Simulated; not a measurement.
Reactions of C$_{2}$H$_{9}$FGeOSi (`CO[Si](C)(F)[GeH3]`).

Computed with an electronic-structure code on PBE0-D4/def2-TZVP structures; ΔE is electronic, products minus reactants. CCSD(T)/CBS is the MP2 limit (def2-TZVPP, def2-QZVPP) plus CCSD(T) − MP2 in def2-TZVPP, frozen cores. DFT in def2-TZVPP. B3LYP here is the variant with VWN-RPA as its local correlation; programs differ in this. For Br, Ge, Se outer-core shells are correlated without core-valence functions, which leaves a few kJ/mol of doubt a bond. Scalar relativity is left out up to krypton. One conformer a species, not always the lowest.

| reaction | CCSD(T)/CBS(def2) (kcal/mol) |
| --- | --- |
| `CO[Si](C)(F)[GeH3]` + `F[SiH](F)S` → `F[SiH](F)[S][GeH3]` + `CO[SiH](C)F` | ? |
| `CO[Si](C)(F)[GeH3]` + `O[SiH2]F` → `F[SiH2][O][GeH3]` + `CO[SiH](C)F` | -6.9 |
| `CO[Si](C)(F)[GeH3]` + HBr → `[GeH3][Br]` + `CO[SiH](C)F` | -16.7 |
| `CO[Si](C)(F)[GeH3]` + `NC[SeH]` → `N[CH2][GeH3]` + `CO[Si](C)(F)[SeH]` | -19.0 |
| `CO[Si](C)(F)[GeH3]` + `CCB[SeH]` → `CO[Si](C)(F)[SeH]` + `CC[BH][GeH3]` | ? |
| `CO[Si](C)(F)[GeH3]` + `CN[SiH2]F` → `C[N]([GeH3])[SiH2]F` + `CO[SiH](C)F` | -0.4 |
| `CO[Si](C)(F)[GeH3]` + `CCO[SiH2]C` → `CO[SiH](C)[GeH3]` + `CCO[SiH](C)F` | -1.1 |
| `CO[Si](C)(F)[GeH3]` + `[F][GeH]([F])[F]` → `CO[SiH](C)F` + `[F][Ge]([F])([F])[GeH3]` | ? |
| `CO[Si](C)(F)[GeH3]` + `C#[C][GeH3]` → `[GeH3][C]#[C][GeH3]` + `CO[SiH](C)F` | -2.6 |

(1) Fill in the missing values. (Estimate.)

Largest T1 diagnostic: 0.013, for `[F][Ge]([F])([F])[GeH3]`.

## Answers

(1) The program gave: `CO[Si](C)(F)[GeH3]` + `F[SiH](F)S` → `F[SiH](F)[S][GeH3]` + `CO[SiH](C)F`: -11.0 kcal/mol; `CO[Si](C)(F)[GeH3]` + `CCB[SeH]` → `CO[Si](C)(F)[SeH]` + `CC[BH][GeH3]`: +9.7 kcal/mol; `CO[Si](C)(F)[GeH3]` + `[F][GeH]([F])[F]` → `CO[SiH](C)F` + `[F][Ge]([F])([F])[GeH3]`: -7.5 kcal/mol.

Wall-clock times of runs on species here (2 to 15 atoms): PBE0-D4/def2-TZVPP single point (22 runs), 0.5 to 13 s each on 2 to 8 threads, plus one NVIDIA H100 GPU for 5 of the runs; PBE0-D4/def2-TZVP vibrational analysis (16 runs), 3.5 s to 4.8 min each on 2 to 8 threads, plus one NVIDIA H100 GPU for 2 of the runs. They ran on various AMD EPYC, Arm Neoverse and Intel Xeon processors (where recorded). Some hosts and some GPUs were shared with other jobs. The program was a development build.
